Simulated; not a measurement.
Reaction (redistribution): `[CH3][SnH2][NH][SiH3]` + `[AlH2][O]/C=N\[SiH3]` → `[CH3][SnH2][O][AlH2]` + `[SiH3]/N=C\N[SiH3]`

Computed with an electronic-structure code on PBE0-D4/def2-TZVP structures; ΔE is electronic, products minus reactants. CBS: MP2 limit from def2 TZ/QZ plus the TZ coupled-cluster correction, frozen cores. Double bonds are as drawn, so ΔE can hold a change between cis and trans. DFT in def2-TZVPP. B3LYP here is the variant with VWN-RPA as its local correlation; programs differ in this. Elements past krypton have def2 core potentials. For Sn outer-core shells are correlated without core-valence functions, which leaves a few kJ/mol of doubt a bond. One conformer a species, not always the lowest.

**Question.** Is it downhill or uphill in electronic energy at CCSD(T)/CBS, and by how much? (Estimate.)

**Answer.** The program gave: Downhill: ΔE = -40.9 kJ/mol.

**Question.** What do these levels give: r2SCAN-D4, PBE0-D4, ωB97X-V, ωB97M-V, r2SCAN, B3LYP, MP2/def2-TZVPP, SCS-MP2/def2-TZVPP, HF/def2-QZVPP, MP2/def2-QZVPP, HF/CBS(def2), CCSD/CBS(def2)? (An estimate is asked.)

**Answer.** The program gave: r2SCAN-D4 -46.6, PBE0-D4 -43.5, ωB97X-V -40.3, ωB97M-V -39.7, r2SCAN -46.2, B3LYP -43.5, MP2/def2-TZVPP -38.9, SCS-MP2/def2-TZVPP -38.1, HF/def2-QZVPP -36.1, MP2/def2-QZVPP -42.2, HF/CBS(def2) -36.3, CCSD/CBS(def2) -40.1 kJ/mol.

Largest T1 diagnostic among the species: 0.015.

Wall times of runs on species here (11 to 13 atoms): PBE0-D4/def2-TZVPP single point (4 runs), 2.1 to 5.5 s each; wB97X-V/def2-TZVPP single point (4 runs), 5 to 14 s each; MP2/def2-QZVPP single point (4 runs), 17 to 37 s each; CCSD(T)/def2-TZVPP single point (4 runs), 2.5 to 5.6 min each. They ran on 4 threads of various Arm Neoverse and Intel Xeon processors. The hosts were shared, and the program was a development build.
